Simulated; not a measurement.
Harmonic frequencies (cm⁻¹) at PBE0-D4/def2-TZVP from the program: 46, 89, 234, 372, 451, 540, 573, 688, 1057, 1242, 1259, 1461, 1879, 3054, 3115.

Each molecule was computed in one conformer, which needn't be the lowest.

(1) Which molecule is it?
A. `F[CH2][InH][F]`
B. `COC#N`
C. `[CH3][In]([F])[F]`
D. `F[CH](F)[InH2]`

Results:

(1) A.

Wall times of runs on species here: PBE0-D4/def2-TZVP vibrational analysis (4 runs), 31 to 99 s each. They ran on 2 to 4 threads of various Arm Neoverse and Intel Xeon processors. Shared hosts; development build.
